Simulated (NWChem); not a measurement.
```
                     SMILES   formula  geometry optimised at
-  ------------------------  --------  ---------------------
A            N[SiH2][SiH2]N   Si2N2H8          PBE0/def2-SVP
B  [NH2][Hf]([NH2])([F])[F]  HfN2H4F2          PBE0/def2-SVP
C                  [SiH3]CF    CH5FSi    PBE-D3(BJ)/def2-SVP
D           [I][Al]([I])[I]      AlI3          PBE0/def2-SVP
```

Rank by dipole moment, lowest first, as NWChem gives it at LDA (Slater exchange, VWN5)/def2-SVP; def2 core potentials past Kr. Flexible species stand in one conformer each, which need not be the lowest.

D (0.00 D), C (1.48 D), A (2.26 D), B (2.84 D)
